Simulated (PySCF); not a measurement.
Ligands exchanged one at a time, In NH2-N(CH3)2. Gas-phase values, no solvent. One relaxed conformer stands for each flexible species; it need not be the lowest. Strings in code marks are SMILES.

The brightest of the four lowest singlets (TDA) from two functionals at the same geometries (PBE0-D3(BJ)/def2-SVP), both in PySCF: PBE-D3(BJ)/def2-TZVP and M06-2X/def2-TZVP. Excitations are Tamm–Dancoff values on a coarser integration grid. The basis has no diffuse functions, so Rydberg states are missing or too high.

```json
[
 {"species": "0 of 3 NH2 replaced by N(CH3)2 (`[NH2][In]([NH2])[NH2]`)", "PBE-D3(BJ)/def2-TZVP (eV)": "4.93", "M06-2X/def2-TZVP (eV)": "5.99"},
 {"species": "1 of 3 NH2 replaced by N(CH3)2 (`C[N](C)[In]([NH2])[NH2]`)", "PBE-D3(BJ)/def2-TZVP (eV)": "4.33", "M06-2X/def2-TZVP (eV)": "5.20"},
 {"species": "2 of 3 NH2 replaced by N(CH3)2", "PBE-D3(BJ)/def2-TZVP (eV)": "4.04", "M06-2X/def2-TZVP (eV)": "4.88"}
]
```

Over these rows, drawn at random from the members with no instability flagged (it was tested for open shells, ions and some series alone), PBE minus M06-2X: mean -0.92 eV, from -1.06 eV to -0.84 eV.
